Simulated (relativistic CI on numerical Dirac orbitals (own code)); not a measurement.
Cm LXXXV: computed level list

Method of calculation: Dirac-Coulomb-Breit CI, separate exchange-only KLI orbitals for each configuration, model QED (radiative potential, 1s self-energy scaled to tabulated hydrogen-like ionisation energies), unscaled Slater integrals (own radial code, finite nucleus).

CI space (outside the closed core [Ne]): 3s², 3s3p, 3p², 3s3d, 3d², 3p3d, 3p4s, 3d4s, 3s4s, 3s4p, 3s4d, 3s4f, 3s5s, 3s5p, 4s², 3s5d, 3s5f, 3s5g, 3s6s, 3s6p, 3s6d. Levels of other configurations are missing.

| No. | Configuration | Term | J | E (Ry) | % | Lifetime (s) | jj configuration (%) |
| --- | --- | --- | --- | --- | --- | --- | --- |
| 1 | 3s² | ¹S | 0 | 0.000 | 99 |  | closed (99) |
| 2 | 3s3p | ³P° | 0 | 16.022 | 100 |  | 3s 3p1/2 (100) |
| 3 | 3s3p | ³P° | 1 | 17.750 | 69 | 2.60e-11 | 3s 3p1/2 (100) |
| 4 | 3p² | ³P | 0 | 37.886 | 67 | 4.24e-12 | 3p1/2^2 (99) |
| 5 | 3s3p | ³P° | 2 | 113.488 | 100 | 9.14e-11 | 3s 3p3/2 (100) |
| 6 | 3s3p | ¹P° | 1 | 117.325 | 69 | 3.03e-14 | 3s 3p3/2 (100) |
| 7 | 3p² | ¹D | 2 | 133.047 | 45 | 3.73e-13 | 3p1/2 3p3/2 (68) |
| 8 | 3p² | ³P | 1 | 133.773 | 99 | 4.25e-14 | 3p1/2 3p3/2 (99) |
| 9 | 3s3d | ³D | 1 | 135.301 | 99 | 5.14e-14 | 3s 3d3/2 (99) |
| 10 | 3s3d | ³D | 2 | 137.424 | 50 | 2.53e-14 | 3s 3d3/2 (68) |
| 11 | 3p3d | ³F° | 2 | 152.372 | 75 | 1.07e-11 | 3p1/2 3d3/2 (100) |
| 12 | 3s3d | ³D | 3 | 155.480 | 100 | 1.00e-12 | 3s 3d5/2 (100) |
| 13 | 3p3d | ³D° | 1 | 156.258 | 51 | 4.09e-14 | 3p1/2 3d3/2 (100) |
| 14 | 3s3d | ¹D | 2 | 157.205 | 65 | 5.70e-13 | 3s 3d5/2 (98) |
| 15 | 3p3d | ³P° | 2 | 174.705 | 48 | 9.19e-13 | 3p1/2 3d5/2 (100) |
| 16 | 3p3d | ³F° | 3 | 175.105 | 47 | 1.15e-12 | 3p1/2 3d5/2 (100) |
| 17 | 3p² | ³P | 2 | 231.893 | 66 | 2.08e-14 | 3p3/2^2 (100) |
| 18 | 3p² | ¹S | 0 | 233.948 | 67 | 2.09e-14 | 3p3/2^2 (100) |
| 19 | 3p3d | ³D° | 2 | 251.396 | 53 | 2.38e-14 | 3p3/2 3d3/2 (100) |
| 20 | 3p3d | ³F° | 3 | 252.370 | 52 | 2.51e-14 | 3p3/2 3d3/2 (99) |
| 21 | 3p3d | ³P° | 0 | 252.447 | 100 | 2.33e-14 | 3p3/2 3d3/2 (100) |
| 22 | 3p3d | ³P° | 1 | 252.451 | 56 | 2.35e-14 | 3p3/2 3d3/2 (100) |
| 23 | 3p3d | ³F° | 4 | 270.409 | 100 | 4.38e-14 | 3p3/2 3d5/2 (100) |
| 24 | 3p3d | ¹D° | 2 | 271.580 | 44 | 4.00e-14 | 3p3/2 3d5/2 (100) |
| 25 | 3d² | ³F | 2 | 272.093 | 70 | 2.78e-14 | 3d3/2^2 (100) |
| 26 | 3p3d | ³D° | 3 | 273.359 | 67 | 4.01e-14 | 3p3/2 3d5/2 (100) |
| 27 | 3p3d | ¹P° | 1 | 274.711 | 62 | 3.77e-14 | 3p3/2 3d5/2 (100) |
| 28 | 3d² | ³P | 0 | 274.956 | 65 | 2.63e-14 | 3d3/2^2 (100) |
| 29 | 3d² | ³F | 3 | 291.849 | 100 | 5.36e-14 | 3d3/2 3d5/2 (100) |
| 30 | 3d² | ³P | 2 | 293.044 | 50 | 5.10e-14 | 3d3/2 3d5/2 (100) |
| 31 | 3d² | ¹G | 4 | 293.322 | 76 | 5.65e-14 | 3d3/2 3d5/2 (100) |
| 32 | 3d² | ³P | 1 | 293.693 | 100 | 4.98e-14 | 3d3/2 3d5/2 (100) |
| 33 | 3d² | ³F | 4 | 312.480 | 76 | 5.50e-13 | 3d5/2^2 (100) |
| 34 | 3d² | ¹D | 2 | 313.606 | 48 | 4.72e-13 | 3d5/2^2 (100) |
| 35 | 3d² | ¹S | 0 | 316.426 | 64 | 3.57e-13 | 3d5/2^2 (100) |
| 36 | 3s4s | ³S | 1 | 453.682 | 100 | 3.77e-15 | 3s 4s (100) |
| 37 | 3s4s | ¹S | 0 | 455.382 | 100 | 3.88e-15 | 3s 4s (100) |
| 38 | 3s4p | ³P° | 0 | 461.923 | 100 | 1.36e-14 | 3s 4p1/2 (100) |
| 39 | 3s4p | ³P° | 1 | 462.055 | 67 | 4.40e-15 | 3s 4p1/2 (100) |
| 40 | 3p4s | ³P° | 0 | 472.525 | 100 | 4.99e-15 | 3p1/2 4s (100) |
| 41 | 3p4s | ³P° | 1 | 472.625 | 67 | 4.28e-15 | 3p1/2 4s (100) |
| 42 | 3s4p | ³P° | 2 | 501.521 | 100 | 2.37e-14 | 3s 4p3/2 (100) |
| 43 | 3s4p | ¹P° | 1 | 502.000 | 67 | 6.85e-15 | 3s 4p3/2 (100) |
| 44 | 3s4d | ³D | 1 | 509.444 | 100 | 3.03e-15 | 3s 4d3/2 (100) |
| 45 | 3s4d | ³D | 2 | 509.520 | 61 | 3.03e-15 | 3s 4d3/2 (100) |
| 46 | 3s4d | ³D | 3 | 518.106 | 100 | 2.68e-15 | 3s 4d5/2 (100) |
| 47 | 3s4d | ¹D | 2 | 518.294 | 61 | 2.68e-15 | 3s 4d5/2 (100) |
| 48 | 3s4f | ³F° | 2 | 522.447 | 100 | 1.25e-15 | 3s 4f5/2 (100) |
| 49 | 3s4f | ³F° | 3 | 522.740 | 68 | 1.24e-15 | 3s 4f5/2 (99) |
| 50 | 3s4f | ³F° | 4 | 526.200 | 100 | 1.31e-15 | 3s 4f7/2 (100) |
| 51 | 3s4f | ¹F° | 3 | 526.821 | 68 | 1.31e-15 | 3s 4f7/2 (99) |
| 52 | 3p4s | ³P° | 2 | 570.607 | 100 | 5.52e-15 | 3p3/2 4s (100) |
| 53 | 3p4s | ¹P° | 1 | 571.083 | 67 | 3.19e-15 | 3p3/2 4s (100) |
| 54 | 3d4s | ³D | 1 | 589.991 | 100 | 3.69e-15 | 3d3/2 4s (100) |
| 55 | 3d4s | ³D | 2 | 590.117 | 61 | 3.71e-15 | 3d3/2 4s (100) |
| 56 | 3d4s | ³D | 3 | 610.396 | 100 | 3.91e-15 | 3d5/2 4s (100) |
| 57 | 3d4s | ¹D | 2 | 610.650 | 61 | 3.98e-15 | 3d5/2 4s (100) |
| 58 | 3s5s | ³S | 1 | 653.699 | 100 | 4.84e-15 | 3s 5s (100) |
| 59 | 3s5s | ¹S | 0 | 654.311 | 100 | 5.08e-15 | 3s 5s (100) |
| 60 | 3s5p | ³P° | 0 | 657.733 | 100 | 8.79e-15 | 3s 5p1/2 (100) |
| 61 | 3s5p | ³P° | 1 | 657.777 | 67 | 5.11e-15 | 3s 5p1/2 (100) |
| 62 | 3s5p | ³P° | 2 | 677.521 | 100 | 2.00e-14 | 3s 5p3/2 (100) |
| 63 | 3s5p | ¹P° | 1 | 677.684 | 67 | 8.11e-15 | 3s 5p3/2 (100) |
| 64 | 3s5d | ³D | 1 | 681.370 | 100 | 3.97e-15 | 3s 5d3/2 (100) |
| 65 | 3s5d | ³D | 2 | 681.409 | 61 | 3.97e-15 | 3s 5d3/2 (100) |
| 66 | 3s5d | ³D | 3 | 685.818 | 100 | 3.67e-15 | 3s 5d5/2 (100) |
| 67 | 3s5d | ¹D | 2 | 685.916 | 61 | 3.67e-15 | 3s 5d5/2 (100) |
| 68 | 3s5f | ³F° | 2 | 687.970 | 100 | 2.38e-15 | 3s 5f5/2 (100) |
| 69 | 3s5f | ³F° | 3 | 688.070 | 65 | 2.37e-15 | 3s 5f5/2 (99) |
| 70 | 3s5f | ³F° | 4 | 689.908 | 100 | 2.51e-15 | 3s 5f7/2 (100) |

Energies count from the lowest computed level; ° marks odd parity; lifetimes are radiative, by E1, M1, E2, M2 decay to levels of this space only; some are left blank where a channel outside the calculation adds to the decay or the decay crosses a small, uncertain gap. Filled j subshells are mostly left out of the jj labels.

The mean weight of the leading LS term, summed over parents, in these 70 levels is 78 %, and that of the leading jj configuration (from the same eigenvectors) 99 %, so jj coupling describes them better and the LS labels are nominal.

At this charge energies of transitions that change n are usually good to better than 1 %, and those within a shell (Δn = 0) to a few per cent.

LS names give the leading component of a level, which can be under half, so a name can repeat, a term be missing and a line seem to break the LS rules.

Time and hardware: the calculation behind this took 1.3 s on one thread (processor not recorded).
